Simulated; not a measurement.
A set of 12 reactions (substitution), with CCSD(T)/CBS values in kJ/mol:

| reaction | ΔE |
| --- | --- |
| `C=CCCC(=O)OCC` + `N[SiH3]` → `C=CN[SiH3]` + `CCOC(=O)CC` | 10.2 |
| `F[CH2][AlH][I]` + `C=CCO` → `C=CCOCF` + `[AlH2][I]` | 13.0 |
| `C=C(F)C(=C)F` + H–F → `C=C(F)F` + `C=CF` | 61.0 |
| `N#COC(O)O` + CH₃NH₂ → `CNC(O)O` + `N#CO` | -5.3 |
| `CCCBr` + `[GeH3][TeH]` → `C[Te][GeH3]` + `CCBr` | -6.2 |
| `NB(Cl)CO` + `OCO` → `OCOCO` + `NBCl` | 43.9 |
| `N=CF` + CH₃SH → `CSC=N` + H–F | -39.0 |
| `C[CH](C)[Ge][F]` + `[OH][SnH]([OH])[Cl]` → `C[O][SnH]([OH])[Cl]` + `C[CH2][Ge][F]` | 58.8 |
| `F[CH2][GeH2][GeH3]` + NH₃ → `NCF` + `[GeH3][GeH3]` | 2.2 |
| `CB(O)CN` + `O[SiH2]N[SiH3]` → `CN([SiH3])[SiH2]O` + `NCBO` | 74.6 |
| `[SiH3]C1=C[SiH2]1` + HI → `IC1=C[SiH2]1` + SiH₄ | 44.6 |
| `C[CH2][Sn][CH3]` + `CO[SiH](O)Br` → `CO[SiH](Br)OC` + `[CH3][Sn][CH3]` | 46.4 |

Calculated with an electronic-structure code (gas phase, PBE0-D4/def2-TZVP geometries, no zero-point term in ΔE). CCSD(T)/CBS is the MP2 limit (def2-TZVPP, def2-QZVPP) plus CCSD(T) − MP2 in def2-TZVPP, frozen cores. This one scheme is used for every species. DFT in def2-TZVPP. B3LYP here is the variant with VWN-RPA as its local correlation; programs differ in this. Elements past krypton have def2 core potentials. For Br, Ge, I, Sn, Te outer-core shells are correlated without core-valence functions, which leaves a few kJ/mol of doubt a bond. Scalar relativity is left out up to krypton. One conformer a species, not always the lowest.

Give the mean, mean absolute and largest difference (level minus CCSD(T)/CBS, kJ/mol) for: PBE-D4, r2SCAN-D4, PBE0-D4, B3LYP-D4, ωB97M-V, B2PLYP, PBE, r2SCAN, PBE0, HF/def2-TZVPP, MP2/def2-TZVPP, MP2/def2-QZVPP, SCS-MP2/def2-QZVPP, HF/CBS(def2). (An estimate is asked.)

The program gave:
| level | mean | mean absolute | largest |
| --- | --- | --- | --- |
| PBE-D4 | -2.8 | 5.6 | -13.8 |
| r2SCAN-D4 | -1.7 | 6.0 | -12.3 |
| PBE0-D4 | -1.5 | 4.3 | -10.3 |
| B3LYP-D4 | -3.0 | 6.1 | -11.5 |
| ωB97M-V | -0.7 | 5.6 | -15.9 |
| B2PLYP | -2.6 | 5.9 | -12.5 |
| PBE | -3.2 | 7.2 | -17.6 |
| r2SCAN | -1.9 | 6.6 | -13.9 |
| PBE0 | -1.9 | 5.8 | -14.6 |
| HF/def2-TZVPP | -3.8 | 15.3 | 36.5 |
| MP2/def2-TZVPP | -0.2 | 2.4 | 5.7 |
| MP2/def2-QZVPP | 0.2 | 3.2 | -9.5 |
| SCS-MP2/def2-QZVPP | -1.4 | 1.6 | -5.0 |
| HF/CBS(def2) | -3.9 | 15.5 | 36.5 |

The largest T1 diagnostic in the set is 0.014, for `N#CO` (customary mark 0.02).

CCSD(T)/CBS is a level of theory with its own doubt, and the functionals carry their triple-zeta basis error, so these figures describe this set and don't rank the functionals.

Wall-clock times of runs on species here (2 to 21 atoms): PBE-D4/def2-TZVPP single point (47 runs), 0.2 to 8.5 s each on 2 to 4 threads, plus one NVIDIA H100 GPU for 4 of the runs; r2SCAN-D4/def2-TZVPP single point (47 runs), 0.5 to 15 s each on 2 to 4 threads, plus one NVIDIA H100 GPU for 4 of the runs; MP2/def2-QZVPP single point (33 runs), 4.5 to 39 s each on 2 to 4 threads, plus one NVIDIA H100 GPU for 7 of the runs; PBE0-D4/def2-TZVP vibrational analysis (31 runs), 1.2 s to 3.3 min each on 2 to 4 threads, plus one NVIDIA H100 GPU for one of the runs. They ran on various AMD EPYC, Arm Neoverse and Intel Xeon processors (where recorded). Some hosts and some GPUs were shared with other jobs. The program was a development build.
